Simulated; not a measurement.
Reactions of C3H3F3, SMILES `C=C(F)C(F)F`.

Calculated with an electronic-structure code (gas phase, PBE0-D4/def2-TZVP geometries, no zero-point term in ΔE). CBS: MP2 limit from def2 TZ/QZ plus the TZ coupled-cluster correction, frozen cores. This one scheme is used for every species. DFT in def2-TZVPP. B3LYP here is the variant with VWN-RPA as its local correlation; programs differ in this. Elements past krypton have def2 core potentials. For Sn outer-core shells are correlated without core-valence functions, which leaves a few kJ/mol of doubt a bond. Each species was taken in one conformer, which may not be the lowest.

```csv
reaction,CCSD(T)/CBS(def2) (kJ/mol)
`C=C(F)C(F)F` + `CCO` → `CCOC(F)F` + `C=CF`,?
`C=C(F)C(F)F` + CH₃OH → `COC(F)F` + `C=CF`,-13
`C=C(F)C(F)F` + `[NH2][SnH3]` → `C=C(F)[NH][SnH3]` + `FCF`,-12
`C=C(F)C(F)F` + CH₃SH → `C=C(F)SC` + `FCF`,5
```

**Question.** Fill in the missing values. (Estimate.)

**Answer.** Computed: `C=C(F)C(F)F` + `CCO` → `CCOC(F)F` + `C=CF`: -14.8 kJ/mol.

Largest T1 diagnostic: 0.013, for `C=C(F)[NH][SnH3]`.

Wall times of runs on species here: PBE0-D4/def2-TZVP vibrational analysis (10 runs), 7 s to 3.2 min each. They ran on 2 to 4 threads of various AMD EPYC, Arm Neoverse and Intel Xeon processors (where recorded), plus one NVIDIA H100 GPU for one of the runs. Some shared hosts and GPUs; development build.
